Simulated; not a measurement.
`C[O][Al]([SH])[Br]` + `[NH2][Al]([SH])[Cl]` → `[SH][Al]([SH])[Br]` + `C[O][Al]([NH2])[Cl]`  (redistribution)

Program: an electronic-structure code. Geometries: PBE0-D4/def2-TZVP. ΔE: electronic, gas phase. CCSD(T)/CBS adds triple-zeta CCSD(T) − MP2 to the extrapolated MP2 energy (def2 sets, frozen cores). DFT in def2-TZVPP. For Br outer-core shells are correlated without core-valence functions, which leaves a few kJ/mol of doubt a bond. Scalar relativity is left out up to krypton. Each species was taken in one conformer, which may not be the lowest.

| level | ΔE (kJ/mol) |
| --- | --- |
| LDA (SPW92) | 1.6 |
| ωB97X-V | 2.6 |
| r2SCAN | 1.8 |
| MP2/def2-SVP | 2.3 |
| MP2/def2-TZVPP | 1.5 |
| SCS-MP2/def2-TZVPP | 1.6 |
| SCS-MP2/def2-QZVPP | 1.4 |
| CCSD/CBS(def2) | 1.5 |

(1) What does CCSD(T)/CBS give? (An estimate is asked.)

(2) What do rigid-rotor, harmonic-oscillator terms from PBE0-D4/def2-TZVP frequencies (298.15 K, 1 bar) make of the CCSD(T)/CBS value? (Best estimate.)

Largest T1 diagnostic among the species: 0.010.

Answers

(1) The calculation gave: +1.4 kJ/mol. The listed levels differ from it by 0.2, 1.2, 0.4, 0.9, 0.1, 0.2, 0.0, 0.1 kJ/mol.

(2) The program gave: ΔZPE = +0.1 kJ/mol, ΔH = +1.5 kJ/mol, ΔS = -4 J/(mol·K), ΔG = +2.9 kJ/mol.

Leaving LDA and LC-ωPBE aside and taking each functional with its dispersion term where it has one, the values, not all of them listed here, spread over 2.5 kJ/mol, from revPBE-D4 to B97M-V.

CCSD(T)/CBS has its own doubt, a few kJ/mol and more with outer-core shells, so smaller differences from it don't rank the levels.

Wall-clock times of runs on species here (6 to 10 atoms): revPBE-D4/def2-TZVPP single point (4 runs), 1.9 to 2.5 s each; PBE0-D4/def2-TZVPP single point (4 runs), 2.8 to 4.6 s each; MP2/def2-QZVPP single point (4 runs), 19 to 22 s each; PBE0-D4/def2-TZVP vibrational analysis (4 runs), 93 s to 2.5 min each. They ran on 2 to 4 threads of Arm Neoverse V1 (where recorded). Some hosts were shared with other jobs. The program was a development build.
